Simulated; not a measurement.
All-electron atom: Bh4+ in [Rn] 5f14 6d3 (the NIST ground configuration). Calculated with a radial shooting solver on a logarithmic mesh with Libxc functionals: scalar-relativistic Kohn-Sham, LDA (Slater exchange, Perdew-Wang correlation), spin-polarised, spherical densities, point nucleus; open shells are filled with parallel spins first (spin-orbit coupling, left out, can overturn this in heavy ions).

Radial electron density D(r) = 4 pi r^2 rho(r):

```
   r/bohr * D(r) (the largest magnitude, 219, reaches the edge; | marks zero)
0.0005483 |      *
0.0007372 |         *
0.0009991 |            *
 0.001343 |                 *
 0.001806 |                      *
 0.002448 |                            *
 0.003291 |                                  *
  0.00446 |                                       *
 0.005996 |                                        *
 0.008126 |                                       *
  0.01093 |                                   *
  0.01469 |                                  *
  0.01991 |                                         *
  0.02677 |                                                   *
  0.03628 |                                                      *
  0.04877 |                                              *
   0.0661 |                                            *
  0.08887 |                                                     *
   0.1195 |                                                *
   0.1619 |                                    *
   0.2177 |                                         *
    0.295 |                               *
   0.3967 |                *
   0.5376 |                *
   0.7228 |           *
   0.9718 |      *
    1.317 |   *
    1.771 |*
      2.4 *
    3.226 *
    4.373 *
    5.879 *
```

D(r) has 5 maxima, at r = 0.00595, 0.0335, 0.0963, 0.228, 0.529 bohr, and minima at 0.0133, 0.0596, 0.166, 0.447 bohr, inside which lie 1.80, 10.61, 30.29, 63.04 electrons.

Time and hardware: the run behind this took 0.43 s of wall time on one thread (processor not recorded).
